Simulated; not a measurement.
Pulling on the Br1–H2 bond in HBr (multiplicity 1 held). Energies count from the point at 1.425 Å.


R- and RO- levels are restricted; in cc, def2 and unpolarised 6-31G sets they are followed outwards from rest. Unrestricted levels (U-) break spin symmetry where that is lower. Full CI gives the lowest state of the spin. Levels need not reach the same state.

Frozen-core correlation. Filled d and f shells under p-block atoms count as core.

Run with Gaussian orbitals. Values without a source in brackets are computed.

The comparison value is 3.762 eV (FCI/cc-pVDZ). Full CI is exact for the correlated electrons in its own basis alone.

### Question
Order these levels by the size of their error in the energy at R = 5.699 Å, against full CI in the same basis, smallest first: U-MP2/cc-pVDZ, R-CCSD(T)/cc-pVDZ, R-SCS-MP2/cc-pVDZ, U-CCSD(T)/cc-pVDZ, R-MP2/cc-pVDZ. Give each level's value less the comparison value.

### Answer
U-CCSD(T)/cc-pVDZ (-0.006 eV), U-MP2/cc-pVDZ (-0.072 eV), R-CCSD(T)/cc-pVDZ (-0.429 eV), R-MP2/cc-pVDZ (-0.842 eV), R-SCS-MP2/cc-pVDZ (-1.935 eV)

With the bond this far stretched a closed-shell reference no longer describes it, and R-CCSD(T), like R-MP2 and R-SCS-MP2, falls below full CI: this is a failure of the method, not the bond's true energy.

Doubts at one or more of the structures used: a spin-contaminated determinant (U-MP2/cc-pVDZ, U-CCSD(T)/cc-pVDZ); other coupled-cluster roots lie near (R-CCSD(T)/cc-pVDZ); T1 above 0.05 (R-CCSD(T)/cc-pVDZ); a restricted determinant that unrestricted orbitals would lower (R-CCSD(T)/cc-pVDZ, R-SCS-MP2/cc-pVDZ, R-MP2/cc-pVDZ).
